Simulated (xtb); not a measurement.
xtb input:

```bash
xtb mol.xyz --gfn 1 --sp --chrg 0 --uhf 0
```
mol.xyz:
```
7

F      1.30082532     1.11685400    -0.11686793
B      0.58694352     0.00829135     0.00160419
F      1.27393040    -1.11698794     0.13336441
Si    -1.44757519     0.00102486    -0.00951758
H     -1.92465695    -0.89625716    -1.08850330
H     -1.98316411     1.36353681    -0.22453778
H     -1.93364539    -0.52187899     1.28979778
```

Task: What final total energy does it print?

Result: -15.23931 Eh (GFN1-xTB).
